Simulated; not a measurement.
A set of 12 reactions (ligand exchange), with CCSD(T)/CBS values in kJ/mol:

| reaction | ΔE |
| --- | --- |
| `[Cl][GeH2][GeH2][Cl]` + H₂S → `[SH][GeH2][Cl]` + `[Cl][GeH3]` | -17.1 |
| `CC1=CC(C)=[O+][Ga-]([F])([F])[O]1` + HCl → `CC1=CC(C)=[O+][Ga-]([F])([Cl])[O]1` + H–F | -34.1 |
| `C[SiH](N)[InH2]` + H₂S → `C[SiH](N)S` + `[InH3]` | -47.9 |
| `[Cl][GeH2][GeH2][Cl]` + `F[Si](F)(S)Cl` → `F[Si](F)(Cl)[S][GeH2][Cl]` + `[Cl][GeH3]` | -22.9 |
| `B[SiH](F)BO` + HCl → `B[SiH](F)BCl` + H₂O | 34.0 |
| `[ZnH][S][SiH2][TeH]` + CH₃SH → `C[S][ZnH]` + `S[SiH2][TeH]` | 48.7 |
| `FCO[SiH2]Cl` + `CCO` → `CCO[SiH2]Cl` + `OCF` | -11.6 |
| `C[SiH]([AlH2])CF` + HCl → `C[SiH](Cl)CF` + `[AlH3]` | -108.8 |
| `[SiH3][GaH][O][SbH2]` + `NC(O)(O)F` → `NC(O)(F)O[SiH3]` + `[GaH2][O][SbH2]` | -56.8 |
| `B[SiH](F)BO` + `BC=N` → `B/C=N\BO` + `B[SiH2]F` | -102.7 |
| `C[CH2][Al]([CH3])[Cl]` + H₂S → `C[CH2][Al]([CH3])[SH]` + HCl | 50.0 |
| `[CH3][GeH2][SiH2]N` + `[AlH2][SH]` → `N[SiH2][S][AlH2]` + `[CH3][GeH3]` | -67.7 |

Isolated molecules relaxed with PBE0-D4/def2-TZVP; ΔE leaves out vibrations. CCSD(T)/CBS adds triple-zeta CCSD(T) − MP2 to the extrapolated MP2 energy (def2 sets, frozen cores). This one scheme is used for every species. DFT in def2-TZVPP. B3LYP here is the variant with VWN-RPA as its local correlation; programs differ in this. def2 core potentials past Kr. For Ga, Ge, In, Sb, Te outer-core shells are correlated without core-valence functions, which leaves a few kJ/mol of doubt a bond. Scalar relativity is left out up to krypton. Each species was taken in one conformer, which may not be the lowest. Close contacts that the SMILES don't draw, and that count in the energies: Te···Zn 3.02 Å in `[ZnH][S][SiH2][TeH]`; N···B 1.92 Å in `B/C=N\BO`.

(1) Give the mean, mean absolute and largest difference (level minus CCSD(T)/CBS, kJ/mol) for: PBE-D4, r2SCAN-D4, PBE0-D4, B3LYP-D4, ωB97X-V, ωB97M-V, PBE, B3LYP, MP2/def2-TZVPP, CCSD/def2-TZVPP, CCSD(T)/def2-TZVPP, MP2/def2-QZVPP, SCS-MP2/def2-QZVPP, CCSD/CBS(def2). (Best estimate.)

The largest T1 diagnostic in the set is 0.016, for `[SiH3][GaH][O][SbH2]` (customary mark 0.02).

CCSD(T)/CBS is a level of theory with its own doubt, and the functionals carry their triple-zeta basis error, so these figures describe this set and don't rank the functionals.

## Answers

(1) Computed: 
| level | mean | mean absolute | largest |
| --- | --- | --- | --- |
| PBE-D4 | 3.8 | 6.9 | 21.6 |
| r2SCAN-D4 | -0.8 | 3.5 | -12.9 |
| PBE0-D4 | 1.6 | 3.8 | 14.5 |
| B3LYP-D4 | 0.4 | 3.0 | -10.7 |
| ωB97X-V | -0.5 | 3.6 | -6.9 |
| ωB97M-V | -2.0 | 4.2 | -8.6 |
| PBE | 4.7 | 8.0 | 20.4 |
| B3LYP | 1.8 | 5.6 | -18.5 |
| MP2/def2-TZVPP | -4.6 | 4.8 | -17.0 |
| CCSD/def2-TZVPP | 1.0 | 3.3 | -7.2 |
| CCSD(T)/def2-TZVPP | 0.6 | 2.1 | 5.1 |
| MP2/def2-QZVPP | -5.0 | 5.1 | -17.4 |
| SCS-MP2/def2-QZVPP | -3.8 | 5.2 | -13.3 |
| CCSD/CBS(def2) | 0.3 | 1.8 | 4.7 |

Wall-clock times of runs on species here (2 to 17 atoms): PBE-D4/def2-TZVPP single point (40 runs), 0.2 to 5.5 s each on 2 to 4 threads, plus one NVIDIA H100 GPU for 3 of the runs; B3LYP-D4/def2-TZVPP single point (40 runs), 0.25 to 11 s each on 2 to 4 threads, plus one NVIDIA H100 GPU for 3 of the runs; B97M-V/def2-TZVPP single point (35 runs), 0.45 to 19 s each on 2 to 4 threads, plus one NVIDIA H100 GPU for 2 of the runs; wB97M-V/def2-TZVPP single point (40 runs), 0.55 to 25 s each on 2 to 4 threads, plus one NVIDIA H100 GPU for 3 of the runs; PBE0-D4/def2-TZVP relaxation (40 runs), 0.6 s to 3.7 min each on 2 to 4 threads, plus one NVIDIA H100 GPU for 3 of the runs; PBE0-D4/def2-TZVP vibrational analysis (33 runs), 0.8 s to 5.2 min each on 2 to 4 threads. They ran on various AMD EPYC, Arm Neoverse and Intel Xeon processors (where recorded). Some hosts and some GPUs were shared with other jobs. The program was a development build.
